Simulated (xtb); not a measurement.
Species: sum formula SiBr2Cl, charge 0, multiplicity 2. It need not be the lowest isomer of its formula. SMILES: Cl[Si](Br)Br

Atoms: Cl1, Si2, Br3, Br4. Bonds: Cl1-Si2, Si2-Br3, Si2-Br4.

Optimised bond lengths (Å) and angles (degrees) at several levels: GFN-FF with xtb; GFN1-xTB with xtb; GFN2-xTB with xtb.

```csv
coordinate,GFN-FF,GFN1-xTB,GFN2-xTB
Cl1-Si2,2.083,2.036,___
Si2-Br3,2.222,2.269,___
Cl1-Si2-Br3,95.4,109.8,___
Br3-Si2-Br4,102.0,110.5,___
```

Task: Complete the blanks.

Result: 
- Cl1-Si2, GFN2-xTB: 2.021
- Si2-Br3, GFN2-xTB: 2.231
- Cl1-Si2-Br3, GFN2-xTB: 110.5
- Br3-Si2-Br4, GFN2-xTB: 105.6
